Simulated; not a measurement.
Consider the cleavage of the Sn–B bond: `N[BH][SnH]([F])[Cl]` + `OC(F)(F)F` → `[F][SnH]([Cl])[O]C(F)(F)F` + `BN`.

Program: an electronic-structure code. Geometries: PBE0-D4/def2-TZVP. ΔE: electronic, gas phase. CCSD(T)/CBS is the MP2 limit (def2-TZVPP, def2-QZVPP) plus CCSD(T) − MP2 in def2-TZVPP, frozen cores. This one scheme is used for every species. DFT in def2-TZVPP. def2 core potentials past Kr. For Sn outer-core shells are correlated without core-valence functions, which leaves a few kJ/mol of doubt a bond. Each species was taken in one conformer, which may not be the lowest.

`N[BH][SnH]([F])[Cl]`:

Z-matrix (Å, degrees):
```
Sn
B 1 2.245
Cl 1 2.333 2 112.0
F 1 1.946 2 97.5 3 108.1
H 1 1.702 2 131.2 3 -136.0
N 2 1.375 1 111.7 3 -106.5
H 2 1.191 1 125.7 3 72.6
H 6 1.008 2 123.2 1 178.5
H 6 1.011 2 122.6 1 -0.4
```

`OC(F)(F)F`:

```xyz
6

O    -0.343   -0.034    1.035
C    -0.100    0.002   -0.283
F     0.564    1.108   -0.647
F    -1.254   -0.024   -0.923
F     0.639   -1.038   -0.692
H     0.495   -0.014    1.510
```

`[F][SnH]([Cl])[O]C(F)(F)F`:

```xyz
9

F     0.531   -2.478    0.032
Sn   -0.577   -1.155   -0.750
Cl   -2.452   -1.003    0.541
O     0.448    0.522   -0.632
C     0.655    1.203    0.489
F    -0.279    2.141    0.685
F     0.640    0.407    1.577
F     1.835    1.813    0.451
H    -0.802   -1.450   -2.392
```

`BN`:

Z-matrix (Å, degrees):
```
B
N 1 1.385
H 1 1.197 2 119.0
H 1 1.197 2 119.0 3 -180.0
H 2 1.006 1 123.2 3 -0.0
H 2 1.006 1 123.2 3 180.0
```

```json
{"level": "PBE", "ΔE (kJ/mol)": "8.9"}
{"level": "r2SCAN", "ΔE (kJ/mol)": "-3.1"}
```

Task: What does CCSD(T)/CBS give? (An estimate is asked.)

Result: the program gave: -6.6 kJ/mol. The listed levels differ from it by 15.5, 3.5 kJ/mol.

Largest T1 diagnostic among the species: 0.014.

In def2-TZVPP, CCSD(T) changes the Hartree–Fock value by +15.5 kJ/mol (the triples alone add +0.0 kJ/mol) and MP2 changes it by +16.3 kJ/mol.

CCSD(T)/CBS has its own doubt, a few kJ/mol and more with outer-core shells, so smaller differences from it don't rank the levels.

Wall times of runs on species here (6 to 9 atoms): PBE0-D4/def2-TZVPP single point (4 runs), 0.65 to 3.1 s each on 2 to 4 threads, plus one NVIDIA H100 GPU for one of the runs; CCSD(T)/def2-QZVPP single point, 18 s on 2 threads; CCSD(T)/def2-TZVPP single point (4 runs), 2.1 s to 3.8 min each on 2 to 4 threads, plus one NVIDIA H100 GPU for one of the runs; PBE0-D4/def2-TZVP vibrational analysis (3 runs), 9 s to 2.3 min each on 2 to 4 threads. The processor was AMD EPYC 7R13 (where recorded). Some hosts and some GPUs were shared, and the program was a development build.
